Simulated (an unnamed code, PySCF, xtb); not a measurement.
Isomers of C3H7N. Gas-phase values, no solvent. One relaxed conformer stands for each flexible species; it need not be the lowest. Strings in code marks are SMILES.

Quantity: electronic energy of isomers of C3H7N relative to `C/C=C\N`, in kcal/mol.

Level 1: PBE0-D4/def2-TZVP (PySCF)
Level 2: frozen-core MP2/cc-pVTZ // PBE0-D4/def2-TZVP (unnamed code)
Level 3: HF/cc-pVTZ // PBE0-D4/def2-TZVP (unnamed code)
Level 4: GFN2-xTB (xtb)

| species | level 2 | level 3 | level 4 |
|---|---|---|---|
| `C=CNC` (C–C–N–C torsion 152°) | 8.48 | 6.17 | 0.04 |
| `C=NCC` (C–N–C–C torsion 122°) | 5.63 | 3.63 | -1.05 |
| `NC1CC1` | 8.64 | 11.6 | 3.34 |
| `C/C=C/N` | 0.31 | -0.56 | -1.07 |
| `C/C=N\C` | 5.65 | 4.10 | -4.95 |

Q: What does level 1 give for each, and how far do the other levels lie from it on average?

A: 
- `C=CNC` (C–C–N–C torsion 152°): 7.84
- `C=NCC` (C–N–C–C torsion 122°): 7.40
- `NC1CC1`: 8.74
- `C/C=C/N`: 0.29
- `C/C=N\C`: 6.39
Mean absolute difference from level 1, which has limits of its own, over these rows (drawn at random from the members that have all these levels): level 2 0.66 kcal/mol, level 3 2.28 kcal/mol, level 4 6.87 kcal/mol.
